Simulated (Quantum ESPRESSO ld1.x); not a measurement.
All-electron atom: the actinium ion Ac67+ in [Ne] 3s1.5 3p6 3d4 4s0.5 (fractional occupations, a model configuration).

Method: Dirac Kohn-Sham, HCTH/120, spin-unpolarised, spherical densities, point nucleus; open shells fill j = l - 1/2 first; computed with ld1.x of Quantum ESPRESSO 7.5.

Energy parts (Ry):
total: -41833.41
kinetic: 52091.26
electron-nucleus: -98340.70
Hartree: 4939.20
exchange-correlation: -523.17

Orbitals (lengths in bohr, moments of r in powers of bohr):
[
 {"orbital": "1s1/2", "occ.": "2", "eigenvalue (Ry)": "-8233.01", "<r>": "0.01432"},
 {"orbital": "2s1/2", "occ.": "2", "eigenvalue (Ry)": "-1817.74", "<r>": "0.05908"},
 {"orbital": "2p1/2", "occ.": "2", "eigenvalue (Ry)": "-1767.55", "<r>": "0.04804"},
 {"orbital": "2p3/2", "occ.": "4", "eigenvalue (Ry)": "-1525.85", "<r>": "0.05768"},
 {"orbital": "3s1/2", "occ.": "1.5", "eigenvalue (Ry)": "-691.808", "<r>": "0.1477"},
 {"orbital": "3p1/2", "occ.": "2", "eigenvalue (Ry)": "-671.594", "<r>": "0.1382"},
 {"orbital": "3p3/2", "occ.": "4", "eigenvalue (Ry)": "-609.856", "<r>": "0.1534"},
 {"orbital": "3d3/2", "occ.": "4", "eigenvalue (Ry)": "-581.610", "<r>": "0.1312"},
 {"orbital": "3d5/2", "occ.": "0", "eigenvalue (Ry)": "-568.225", "<r>": "0.1357"},
 {"orbital": "4s1/2", "occ.": "0.5", "eigenvalue (Ry)": "-356.300", "<r>": "0.2837"}
]

The highest occupied level is 4s1/2 at -4847.7 eV. The configuration is held as typed, so some empty levels lie below it. Summed over all electrons, <r^2> = 0.3476 bohr^2, which gives a Langevin (diamagnetic) susceptibility term of -0.275 x 10^-6 cm^3/mol.

Timing: the run behind this took 0.95 s of wall time on one thread (processor not recorded).
